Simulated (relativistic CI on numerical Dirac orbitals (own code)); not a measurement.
# Electric-dipole lines of Rf86+

Computed by Dirac-Coulomb-Breit CI, KLI orbitals optimised for each configuration, model QED (radiative potential, 1s self-energy scaled to tabulated hydrogen-like ionisation energies), unscaled Slater integrals (own radial code, finite nucleus).

CI space (outside the closed core [Ne]): 3s2 3p6, 3s2 3p5 3d, 3s 3p6 3d, 3s2 3p5 4s, 3s2 3p5 4p, 3s2 3p5 4d, 3s2 3p5 4f, 3s 3p6 4s, 3s 3p6 4p, 3p6 3d 4p, 3s 3p6 4d, 3s 3p6 4f, 3s2 3p5 5s, 3s2 3p5 5p, 3s2 3p5 5d, 3s2 3p5 5f, 3s2 3p5 5g, 3s2 3p5 6s, 3s 3p6 5s, 3s2 3p5 6p, 3s2 3p5 6d, 3s 3p6 5p, 3p6 3d2, 3p5 3d3, 3p5 3d2 4s, 3p5 3d2 4p, 3p5 3d2 4d, 3p5 3d2 4f, 3p6 3d 4s, 3p5 3d 4s2, 3p5 3d 4s 4p, 3p5 3d 4s 4d, 3p5 3d 4s 4f. Double excitations out of closed p, d and f shells are left out; levels of such configurations are missing from the list, as are those of other unlisted configurations, and high levels can miss mixing partners. These lack a partner that the ground configuration has and come out too high: 3s2 3p5 5s, 3s2 3p5 5p, 3s2 3p5 5d, 3s2 3p5 5f, 3s2 3p5 5g.

| λ vac (nm) | Lower | Upper | A (s⁻¹) | E lower (eV) | E upper (eV) |
| --- | --- | --- | --- | --- | --- |
| 0.19857 | 3s2 3p6 1S_0 [1] | 3s2 3p5 4d 1P°_1 [62] | 9.18e+14 | 0.00 | 6243.71 |
| 0.20634 | 3s2 3p5 3d 3F°_2 [10] | 3s2 3p5 4f 3G_3 [157] | 9.17e+14 | 2316.21 | 8324.83 |
| 0.20671 | 3s 3p6 3d 3D_1 [13] | 3s 3p6 4f 3F°_2 [191] | 7.94e+14 | 2702.61 | 8700.60 |
| 0.20686 | 3s2 3p5 3d 3P°_1 [3] | 3s2 3p5 4f 3D_2 [71] | 5.66e+14 | 392.71 | 6386.46 |
| 0.20693 | 3s 3p6 3d 3D_2 [15] | 3s 3p6 4f 3F°_3 [192] | 8.96e+14 | 2714.62 | 8706.14 |
| 0.20700 | 3s2 3p5 3d 3D°_2 [5] | 3s2 3p5 4f 3F_3 [72] | 7.29e+14 | 401.92 | 6391.60 |
| 0.20702 | 3s2 3p5 3d 3F°_3 [4] | 3s2 3p5 4f 3G_4 [70] | 9.10e+14 | 394.14 | 6383.22 |
| 0.20809 | 3s2 3p5 3d 3D°_1 [11] | 3s2 3p5 4f 3F_2 [158] | 7.96e+14 | 2376.33 | 8334.60 |
| 0.21796 | 3s2 3p5 3d 3P°_2 [12] | 3s2 3p5 4f 3D_3 [159] | 8.85e+14 | 2697.55 | 8385.81 |
| 0.21813 | 3s2 3p5 3d 3F°_3 [14] | 3s2 3p5 4f 3G_4 [160] | 9.20e+14 | 2704.86 | 8388.79 |
| 0.21816 | 3s 3p6 3d 3D_3 [16] | 3s 3p6 4f 3F°_4 [197] | 8.95e+14 | 3079.17 | 8762.29 |
| 0.21834 | 3s2 3p5 3d 3F°_4 [6] | 3s2 3p5 4f 3G_5 [73] | 9.18e+14 | 760.03 | 6438.58 |
| 0.21838 | 3s2 3p5 3d 1D°_2 [7] | 3s2 3p5 4f 1F_3 [74] | 7.64e+14 | 769.75 | 6447.13 |
| 0.21874 | 3s2 3p5 3d 3D°_3 [8] | 3s2 3p5 4f 3F_4 [75] | 8.21e+14 | 786.40 | 6454.51 |
| 0.21883 | 3s 3p6 3d 1D_2 [17] | 3s 3p6 4f 1F°_3 [198] | 8.51e+14 | 3102.59 | 8768.46 |
| 0.22029 | 3s2 3p5 3d 1P°_1 [9] | 3s2 3p5 4f 1D_2 [76] | 7.39e+14 | 831.82 | 6460.04 |
| 0.50384 | 3s2 3p5 4f 3G_4 [70] | 3s2 3p5 5g 3H°_5 [207] | 2.50e+14 | 6383.22 | 8843.98 |
| 0.51199 | 3s2 3p5 4f 3G_5 [73] | 3s2 3p5 5g 3H°_6 [212] | 2.54e+14 | 6438.58 | 8860.18 |
| 0.53430 | 3s2 3p5 3d 3F°_3 [4] | 3s 3p6 3d 3D_2 [15] | 8.62e+13 | 394.14 | 2714.62 |
| 0.53461 | 3s2 3p5 3d 3F°_4 [6] | 3s 3p6 3d 3D_3 [16] | 7.89e+13 | 760.03 | 3079.17 |

Terms are leading LS components. Brackets give the number of a level in order of energy, since labels repeat. The list gives strong lines, with weight on those to low levels, without lines whose two gauges differ by over a factor of 2.5, among the lowest 400 of 2050 levels, so that lines to higher ones, which can be the strongest, are missing. Levels whose partners in the same complex of configurations lie outside the list can be far off, and so can their lines. Rates are taken at the computed energies, electric ones in the length gauge.

At this charge energies of transitions that change n are usually good to better than 1 %, and those within a shell (Δn = 0) to a few per cent.

Question: From the table, what is the radiative lifetime of 3s2 3p5 4d 1P°_1?

Answer: The listed rates from this level add up to about 9.18e+14 s⁻¹, 100 % of its decay; with all channels τ = 1.09e-15 s.

LS names give the leading component of a level, which can be under half, so a name can repeat, a term be missing and a line seem to break the LS rules.

The run behind this took 4.5 s on one thread of Arm Neoverse V1. The host was shared with other jobs.
